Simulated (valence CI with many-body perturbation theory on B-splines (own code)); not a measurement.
## Ac⁸⁴⁺: calculated level list

Method: valence CI with perturbative core correlation (CI+MBPT): three valence electrons over a frozen Dirac-Fock core [He], radial functions for each j: 11 s, 11 p, 10 d, 8 f, 5 g, 2 h, with the one-electron correlation potential Σ1, the two-electron term Σ2, the three-electron term Σ3, Breit, model QED; selected CI, second order for the rest, scaled by the run's own slope (own B-spline code, finite nucleus).

No measured spectrum was set against this ion. As an estimate, large intervals hold to a few tenths of a per cent, small ones and those within an open d or f shell to about a per cent.

Levels 181 to 216 of 216, with energies above the lowest level, (2s^2 2p1/2) J=1/2. "Leading %" is the weight of the configuration and term that name the level; weights of strongly mixed levels are sums over their largest components and can fall short, so below about 35 % the name and the second component can differ from the true leading terms, or belong to a minority configuration. In the jj column 3d3/2^4 stands for four electrons in 3d with j = 3/2.

```
No.  Configuration  Term     J  E (× 10³ cm⁻¹)  Leading %      g              Leading jj
181         2s2p5d   ²F°   5/2          205180         33  1.176  2s 2p1/2 5d5/2 (100 %)
182         2s2p5d   ²P°   3/2          205190         39  1.155  2s 2p1/2 5d5/2 (100 %)
183          2p²3p   ²P°   3/2          205210         61  1.286   2p3/2^2 3p3/2 (100 %)
184         2s2p5f    ²G   7/2          205220         42  0.969  2s 2p1/2 5f5/2 (100 %)
185         2s2p5f    ⁴G   5/2          205230         31  0.901  2s 2p1/2 5f5/2 (100 %)
186         2s2p5f    ⁴F   3/2          205230         46  0.682  2s 2p1/2 5f5/2 (100 %)
187         2s2p5g   ⁴F°   9/2          205250         26  1.104  2s 2p1/2 5g9/2 (100 %)
188          2p²3d    ²F   7/2          205420         39  1.063   2p3/2^2 3d3/2 (100 %)
189          2p²3d    ²D   3/2          205430         29  1.159   2p3/2^2 3d3/2 (100 %)
190         2s2p5f    ²G   9/2          205430         43  1.164  2s 2p1/2 5f7/2 (100 %)
191          2p²3d    ²F   5/2          205440         29  1.108    2p3/2^2 3d3/2 (99 %)
192         2s2p5f    ⁴D   7/2          205440         31  1.138  2s 2p1/2 5f7/2 (100 %)
193         2s2p5f    ²D   5/2          205440         41  1.096  2s 2p1/2 5f7/2 (100 %)
194         2s2p5g   ²H°   9/2          205440         42  0.966  2s 2p1/2 5g7/2 (100 %)
195         2s2p5g   ⁴H°   7/2          205440         33  0.905  2s 2p1/2 5g7/2 (100 %)
196         2s2p5g   ⁴G°   5/2          205440         43  0.771  2s 2p1/2 5g7/2 (100 %)
197          2p²3d    ⁴P   1/2          205480         52  1.707   2p3/2^2 3d3/2 (100 %)
198          2p²3p   ²P°   3/2          205520         62  1.305   2p3/2^2 3p3/2 (100 %)
199         2s2p5g   ²H°  11/2          205570         43  1.133  2s 2p1/2 5g9/2 (100 %)
200         2s2p5g   ⁴F°   9/2          205570         33  1.110  2s 2p1/2 5g9/2 (100 %)
201         2s2p5g   ²F°   7/2          205570         42  1.067  2s 2p1/2 5g9/2 (100 %)
202          2p²5s    ⁴P   1/2          205840         44  1.990       2p1/2^2 5s (98 %)
203          2p²5p   ²P°   1/2          206000         47  0.654    2p1/2^2 5p1/2 (98 %)
204          2p²3d    ²D   3/2          206150         71  0.792    2p3/2^2 3d3/2 (99 %)
205          2p²3d    ⁴F   9/2          207280         66  1.221   2p3/2^2 3d5/2 (100 %)
206          2p²3d    ²F   7/2          207280         51  1.217   2p3/2^2 3d5/2 (100 %)
207          2p²3d    ²P   1/2          207450         63  1.115   2p3/2^2 3d5/2 (100 %)
208          2p²3d    ²D   5/2          207700         58  1.195   2p3/2^2 3d5/2 (100 %)
209          2p²3d    ²P   3/2          207720         45  1.190    2p3/2^2 3d5/2 (99 %)
210          2p²5p   ²P°   3/2          207760         36  1.326    2p1/2^2 5p3/2 (98 %)
211          2p²5d    ²D   3/2          207840         44  0.791    2p1/2^2 5d3/2 (98 %)
212          2p²3d    ²D   5/2          208150         67  1.177   2p3/2^2 3d5/2 (100 %)
213          2p²5d    ²D   5/2          208310         38  1.193    2p1/2^2 5d5/2 (98 %)
214          2p²5f   ²F°   5/2          208350         43  0.849    2p1/2^2 5f5/2 (98 %)
215          2p²5f   ²F°   7/2          208560         38  1.135    2p1/2^2 5f7/2 (98 %)
216          2p²5g    ²G   7/2          208560         42  0.881    2p1/2^2 5g7/2 (98 %)
```

Where two levels of one J and parity lie close, their mixing, g and order are uncertain.

Cost: the calculation behind this needed 33 s of wall time on one thread of AMD EPYC 9R45 (Zen 5). The host was shared, so the time is rough.
